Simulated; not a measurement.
Results of a calculation; reference values are marked as such.
Initial-state core-level shifts of the berkelium ion Bk3+ when its valence configuration changes from [Rn] 5f8. Code: a radial shooting solver on a logarithmic mesh with Libxc functionals. Model: Dirac Kohn-Sham, PBE, spin-unpolarised, spherical densities, point nucleus; open shells fill j = l - 1/2 first. Shifts are changes of the shell-averaged eigenvalues in eV (positive: less bound).

valence               2p       4d       4f       5s
5f7 7p1           -8.547   -8.868   -8.909   -8.746
5f7 7s1           -7.619   -7.934   -7.975   -7.815
5f7.5 7p0.5       -4.193   -4.352   -4.371   -4.300
5f7 6d1           -5.373   -5.750   -5.794   -5.648
5f6 6d2          -11.064  -11.846  -11.943  -11.584
5f4 6d4          -23.836  -25.403  -25.629  -24.542
5f6 7s1 7p1      -16.773  -17.422  -17.512  -17.099
5f6 7s2          -15.864  -16.505  -16.595  -16.187
5f5.5 7s2 7p0.5  -20.790  -21.578  -21.696  -21.107

Time and hardware: 10 timed runs behind this took 0.29 to 0.31 s of wall time each (median 0.3 s), on one thread (processor not recorded).
